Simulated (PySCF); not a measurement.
Two species compared at the same levels of theory.

First species: C5H13OPSi.
SMILES: `CC/C=C/CO[SiH2]P`

Second species: C6H9FO3.
SMILES: `CO/C(C)=C(\OC)C(=O)F`

Levels: PBE0/pcSseg-1 for HOMO energy, LUMO energy and HOMO–LUMO gap. Geometries: GFN2-xTB. Each species is one conformer at its optimised geometry, gas phase, non-relativistic unless stated; the electronic structure was computed with PySCF and density fitting.

Dipoles, sizes and rotational constants follow the conformer. The torsions of the flexible species, by atom-mapped SMILES:
- `[CH3:1][O:2]/[C:3]([CH3:4])=[C:5](\[O:6][CH3:7])[C:8](=[O:9])[F:10]`: C1–O2–C3–C4 -3°, C3–C5–O6–C7 99°, C3–C5–C8–O9 -1°

The conformers of `CC/C=C/CO[SiH2]P` aren't listed.

Values for the first species:

| Property | Result |
| --- | --- |
| HOMO energy | -7.37 eV |
| LUMO energy | 0.08 eV |
| HOMO–LUMO gap | 7.45 eV |

Task: Estimate the same properties for the second species, and the change in each.

Result: 
| property | first | second | second less first |
| --- | --- | --- | --- |
| HOMO energy | -7.37 eV | -6.83 eV | +0.54 eV |
| LUMO energy | 0.08 eV | -1.28 eV | -1.36 eV |
| HOMO–LUMO gap | 7.45 eV | 5.55 eV | -1.90 eV |

Cost: of two timed runs behind this (PBE0/pcSseg-1 NMR shielding; inputs of 19 to 21 atoms), the shorter took 83 s of wall time and the longer 1.9 min, on one thread of Arm Neoverse N1 or Intel Xeon at 2.5 GHz. The hosts were shared, so the times are rough.
